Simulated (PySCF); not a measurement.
## Redox energetics: phthalic anhydride

Parent: phthalic anhydride, `O=C1OC(=O)c2ccccc21` (C8H4O3). Optimised structure (Å), atoms numbered from 1:
```
O    -2.1150    2.4007    0.5951
C    -1.7706    1.2917    0.3398
O    -2.6676    0.2573    0.1526
C    -2.0116   -0.9271   -0.1232
O    -2.5888   -1.9486   -0.3145
C    -0.5585   -0.6289   -0.1174
C     0.5376   -1.4529   -0.3325
C     1.8003   -0.8610   -0.2545
C     1.9477    0.5042    0.0272
C     0.8373    1.3235    0.2418
C    -0.4121    0.7241    0.1628
H     0.4100   -2.5151   -0.5509
H     2.6924   -1.4709   -0.4144
H     2.9516    0.9317    0.0806
H     0.9382    2.3881    0.4626
```

Level of theory: ωB97X-D3(BJ)/ma-def2-SVP single points in PySCF, grid level 2; every species was optimised with PBE0-D3(BJ)/def2-SVP. The prefix ma- adds one diffuse s and one diffuse p function on all atoms but H. ωB97X-D3(BJ) is ωB97X-V with D3(BJ) in place of VV10. Zero-point and thermal terms (298.15 K, 1 bar) come from unscaled GFN2-xTB harmonic frequencies, with soft modes damped to free rotors in the entropy. These were taken at the GFN2-xTB minima.

Frontier levels of the parent: HOMO -10.84 eV, LUMO -0.87 eV.

Oxidation to the radical cation:
```
Vertical ionisation energy (electronic)              : 10.59 eV
Adiabatic ionisation energy (with zero-point energy) : 10.24 eV
Adiabatic, electronic part                           : 10.37 eV
Vertical gap at the product's structure              : 10.20 eV
Inner reorganisation energy (four-point)             : 382 meV
Relaxation of product / of parent                    : 212 / 170 meV
⟨S²⟩ of the product                                  : 0.773
Largest spin populations                             : C7 0.46, C10 0.45
Largest changes of atomic charge                     : C7 0.19, C10 0.19
Distances that move most (Å)                         : C10–C11 1.388 → 1.423; C7–C8 1.397 → 1.431; C6–C7 1.388 → 1.421; C9–C10 1.397 → 1.429
Potential in DMF                                     : 7.70 V absolute (solvation -39 → -281 kJ/mol)
```

Reduction to the radical anion:
* Vertical electron affinity (electronic): 1.06 eV
* Adiabatic electron affinity (with zero-point energy): 1.40 eV
* Adiabatic, electronic part: 1.35 eV
* Vertical gap at the product's structure: 1.60 eV
* Inner reorganisation energy (four-point): 543 meV
* Relaxation of product / of parent: 294 / 249 meV
* ⟨S²⟩ of the product: 0.770
* Largest spin populations: C11 0.18, C6 0.18, O5 0.17, O1 0.17
* Largest changes of atomic charge: O1 -0.16, O5 -0.16, C9 -0.08
* Distances that move most (Å): C4–C6 1.483 → 1.437; C2–C11 1.483 → 1.437; C6–C11 1.389 → 1.430; O1–C2 1.189 → 1.219
* Potential in DMF: 3.32 V absolute (solvation -39 → -222 kJ/mol)

Solvents are IEF-PCM continua (electrostatics only, gas-phase structures); absolute potentials refer to an electron at rest in vacuum.

Measured values (NIST Chemistry WebBook, evaluated or the median of agreeing entries): vertical ionisation energy 10.25 eV (computed 10.59, difference 0.34); adiabatic ionisation energy 10.10 eV (computed 10.24, difference 0.14); adiabatic electron affinity 1.26 eV (computed 1.40, difference 0.14).

Known limits: structures of the anions come from def2-SVP, which lacks diffuse functions; ma-def2-SVP is a small basis, whose errors can reach tens of kJ/mol.

Structures, frequencies and single points took 18 min of wall time on 1 thread of Arm Neoverse V1 (shared host), launched as `OMP_NUM_THREADS=1 python redox_run.py task.json out`.
